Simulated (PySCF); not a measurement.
Spectrum to structure. The calculation used TDDFT PBE0/def2-SVPD, vertical, gas phase, core orbitals frozen in the response in PySCF. Geometries: GFN2-xTB, one conformer each.

| state | E (eV) | f | main configurations (H = HOMO, L = LUMO) |
| --- | --- | --- | --- |
| S1 | 6.41 | 0.100 | H→L (86%) |
| S2 | 6.48 | 0.053 | H-1→L (78%), H→L+1 (16%) |
| S3 | 6.64 | 0.077 | H→L+1 (74%), H-1→L (10%) |
| S4 | 6.83 | 0.038 | H-1→L+1 (86%) |
| S5 | 7.06 | 0.015 | H-2→L (88%) |
| S6 | 7.30 | 0.011 | H→L+2 (56%), H→L+3 (24%) |
| S7 | 7.41 | 0.0088 | H-1→L+2 (32%), H→L+3 (24%), H→L+2 (20%) |
| S8 | 7.49 | 0.076 | H→L+3 (40%), H-1→L+2 (37%) |

Orbital energies (eV): HOMO-3 -9.17, HOMO-2 -8.75, HOMO-1 -8.02, HOMO -7.86, LUMO -0.46, LUMO+1 -0.02, LUMO+2 0.57.

Question: Which candidate is it?
A. `c1ccnnc1`
B. `CC(C)CCS`
C. `CC[Si@H]([SiH3])[SiH2]C`
D. `CS[SiH2]C1CCC1`
E. `[H]/N=C(/C)CCS[SiH3]`

Answer: C. Its S1, at 6.41 eV, is the highest among the candidates; the nearest of the others has S1 at 5.48 eV. S1 is HOMO→LUMO (86%). Löwdin shares by element: HOMO silicon 63%, carbon 9% or more (atoms not listed hold the other 28%); LUMO silicon 60%, hydrogen 8% or more (atoms not listed hold the other 32%). At the same level the other candidates give, for their lowest levels:
- `CC(C)CCS`: 5.48 eV (f 0.006); 6.16 eV (f 0.034); 6.84 eV (f 0.014); 6.91 eV (f 0.006); 7.02 eV (f 0.020); T1 5.05 eV; HOMO -6.75, LUMO 0.26 eV
- `[H]/N=C(/C)CCS[SiH3]`: 5.15 eV (f 0.005); 5.47 eV (f 0.002); 5.71 eV (f 0.015); 6.25 eV (f 0.008); 6.31 eV (f 0.019); T1 4.40 eV; HOMO -6.95, LUMO -0.33 eV
- `c1ccnnc1`: 3.42 eV (f 0.004); 3.90 eV (f 0.000); 5.84 eV (f 0.000); 5.88 eV (f 0.022); 6.34 eV (f 0.005); T1 2.63 eV; HOMO -6.64, LUMO -1.50 eV
- `CS[SiH2]C1CCC1`: 5.40 eV (f 0.003); 5.96 eV (f 0.015); 6.37 eV (f 0.001); 6.73 eV (f 0.010); 6.83 eV (f 0.003); T1 5.07 eV; HOMO -6.64, LUMO 0.16 eV

Shape of the structure used: `[CH3:1][CH2:2][Si@H:3]([SiH3:4])[SiH2:5][CH3:6]`: C1–C2–Si3–Si4 179°, C2–Si3–Si5–C6 167°.
Triplets come from the Tamm–Dancoff approximation.

Cost: 5 timed runs behind this (TDDFT PBE0/def2-SVPD; inputs of 10 to 20 atoms) took 13 s to 1.7 min of wall time each (median 52 s), on one thread of various Arm Neoverse and Intel Xeon processors (where recorded). Some hosts were shared with other jobs.
